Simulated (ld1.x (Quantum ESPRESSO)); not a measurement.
# Scattering properties, ultrasoft potential for Zn (Z = 30)

- Element: zinc
- Generator: ld1.x (Quantum ESPRESSO) 7.5
- Type: ultrasoft
- Functional: LDA (PZ)
- Relativity: scalar-relativistic
- Frozen core: [Ar]
- Valence charge: 12
- Reference configuration: 3d10 4s2 4p0
- Partial waves: 4s (bound): rcut 1.65, rcutus 2.30 bohr; 4s channel at -0.1 Ry: rcut 1.65, rcutus 2.30 bohr; 4p (bound, empty): rcut 2.00, rcutus 2.25 bohr; 4p channel at 2.2 Ry: rcut 2.00, rcutus 2.25 bohr; 3d (bound): rcut 1.45, rcutus 1.55 bohr; 3d channel at -0.15 Ry: rcut 1.45, rcutus 1.55 bohr
- Local potential: all-electron potential smoothed inside 2.15 bohr (lloc = -1)
- Core correction: Bessel-smoothed model core inside 1.20 bohr
- Augmentation charge: PSQ, inside the norm-conserving radii

The phase is arctan(r·u′/u) with u = r·R(r), unwrapped; energies in Ry, scanned from -3 to 5 Ry. A pole is an energy at which the radial function vanishes at the test radius. The pseudo phase is shifted by a multiple of π to meet the all-electron one at the reference energy, and phase errors are pseudo minus all-electron; the curves can meet again beyond the range given. Levels narrower than the energy grid can be missing from the lists of poles.

Q: For each channel, where are the poles, and over which energies does the pseudopotential scatter like the atom?

A:

```
channel  radius (bohr)  reference energy (Ry)  poles, all-electron  poles, pseudo  unbroken range about the reference energy with phases within 0.05 rad  phase error 1 Ry above the reference energy (rad)
      s           2.50                  -0.46                 1.15           1.15                                                              below 3.6                                             -0.000
      p           2.50                  -0.09                 2.27           2.27                                                        the whole range                                             -0.000
      d           2.50                  -0.77          -0.69, 4.30    -0.69, 4.37                                                        the whole range                                             -0.000
```

Phases in the s channel:

```
E (Ry)  all-electron  pseudo
 -3.00         1.292   1.291
 -2.52         1.251   1.251
 -2.04         1.187   1.187
 -1.56         1.070   1.070
 -1.08         0.790   0.790
 -0.60        -0.112  -0.112
 -0.12        -1.078  -1.078
  0.36        -1.386  -1.386
  0.84        -1.517  -1.517
  1.32        -1.595  -1.595
  1.80        -1.653  -1.655
  2.28        -1.707  -1.710
  2.76        -1.766  -1.774
  3.24        -1.844  -1.863
  3.72        -1.965  -2.031
  4.20        -2.209  -2.525
  4.68        -2.833  -3.845
```

Cost: the run behind this took 1.5 s on one thread (processor not recorded).
